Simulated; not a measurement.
Effect of the nuclear size on the hassium ion Hs+, [Rn] 5f14 6d5 7s2. Calculated with a radial shooting solver on a logarithmic mesh with Libxc functionals: Dirac Kohn-Sham, BLYP, spin-unpolarised, spherical densities, finite nucleus; open shells fill j = l - 1/2 first; Fermi nuclear charge, rms radius 5.97 fm. The rms radius is varied about that value; shifts are against it.

rms radius (fm)  total energy shift (eV)  density at nucleus (e/bohr^3)  1s1/2 shift (meV)  2s1/2 shift (meV)  6s1/2 shift (meV)  6p1/2 shift (meV)  7s1/2 shift (meV)  6d5/2 shift (meV)  7p1/2 (empty) shift (meV)
4.8568                              -619                      2.927e+07            -225000             -45700               -198              -16.1              -21.0               9.59                       1.54
5.5191                              -252                      2.628e+07             -91600             -18600              -80.7              -6.60              -8.56               3.91                      0.626
5.9666                                 0                      2.461e+07              0.000              0.000              0.000              0.000              0.000              0.000                      0.000
6.3544                               221                      2.333e+07              80300              16300               70.6               5.82               7.49              -3.42                     -0.545
6.9809                               583                      2.155e+07             212000              42900                186               15.4               19.7              -9.03                      -1.43

Slopes of the eigenvalues against <r^2> in GHz/fm^2, as finite differences over the two radii next to the reference (eigenvalue slopes, not the field-shift constants of lines): 1s1/2 4190000, 2s1/2 850000, 6s1/2 3690, 6p1/2 303, 7s1/2 391, 6d5/2 -179, 7p1/2 (empty) -28.5.

Timing: 5 timed runs behind this took 0.2 to 0.21 s of wall time each (median 0.21 s), on one thread (processor not recorded).
